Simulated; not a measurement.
Results of a calculation; reference values are marked as such.
Species: Hs7+. Configuration: [Rn] 5f14 6d1 (the NIST ground configuration).

Code: a radial shooting solver on a logarithmic mesh with Libxc functionals. Model: scalar-relativistic Kohn-Sham, exchange-only LDA, spin-polarised, spherical densities, point nucleus; open shells are filled with parallel spins first (spin-orbit coupling, left out, can overturn this in heavy ions).

Energy parts (hartree):
total: -42582.3772
kinetic: 55404.8647
electron-nucleus: -112380.7524
Hartree: 14996.4841
exchange: -602.9736

Orbitals (lengths in bohr, moments of r in powers of bohr; <r^-3> diverges for s and p1/2; r(max) is where P^2 peaks; r(90%) holds 90 % of the orbital's charge):
orbital,occ.,eigenvalue (hartree),r(90%),<r>,<r^-3>,r(max)
1s down,1,-6435.502,0.0198,0.01045,-,0.005750
1s up,1,-6435.502,0.0198,0.01045,-,0.005750
2s up,1,-1289.597,0.0693,0.04389,-,0.03665
2s down,1,-1289.596,0.0693,0.04389,-,0.03665
2p up,3,-988.7283,0.0717,0.04360,97610,0.03348
2p down,3,-988.7269,0.0717,0.04360,97610,0.03348
3s up,1,-344.0485,0.169,0.1143,-,0.1056
3s down,1,-344.0479,0.169,0.1143,-,0.1056
3p up,3,-263.4832,0.185,0.1232,25290,0.1134
3p down,3,-263.4825,0.185,0.1232,25290,0.1134
3d up,5,-211.8648,0.175,0.1133,2336,0.09360
3d down,5,-211.8638,0.175,0.1133,2336,0.09360
4s up,1,-98.29717,0.349,0.2443,-,0.2341
4s down,1,-98.29587,0.349,0.2443,-,0.2341
4p up,3,-72.24771,0.392,0.2722,7216,0.2599
4p down,3,-72.24645,0.392,0.2722,7216,0.2599
4d up,5,-52.59848,0.413,0.2810,625.1,0.2625
4d down,5,-52.59702,0.413,0.2810,625.1,0.2625
4f up,7,-33.77752,0.408,0.2680,146.3,0.2218
4f down,7,-33.77616,0.408,0.2680,146.3,0.2218
5s up,1,-26.81094,0.683,0.4856,-,0.4689
5s down,1,-26.80811,0.683,0.4856,-,0.4689
5p up,3,-18.23158,0.793,0.5599,2008,0.5345
5p down,3,-18.22888,0.793,0.5599,2007,0.5346
5d up,5,-11.20814,0.919,0.6366,150.7,0.5903
5d down,5,-11.20491,0.919,0.6364,150.7,0.5903
6s up,1,-7.06037,1.42,1.012,-,0.9472
6s down,1,-7.04396,1.42,1.010,-,0.9463
6p up,3,-4.83469,1.76,1.244,388.5,1.146
6p down,3,-4.80466,1.75,1.239,392.8,1.144
5f up,7,-4.76318,1.21,0.7928,23.73,0.6693
5f down,7,-4.75525,1.20,0.7909,23.82,0.6690
6d up,1,-3.04056,2.29,1.603,21.50,1.448
6d down,0,-2.99583,2.28,1.597,21.83,1.442

The highest occupied level is 6d up at -82.738 eV. The density falls to 0.001 e/bohr^3 at r = 2.83 bohr.

The run behind this needed 0.41 s on one thread (processor not recorded).
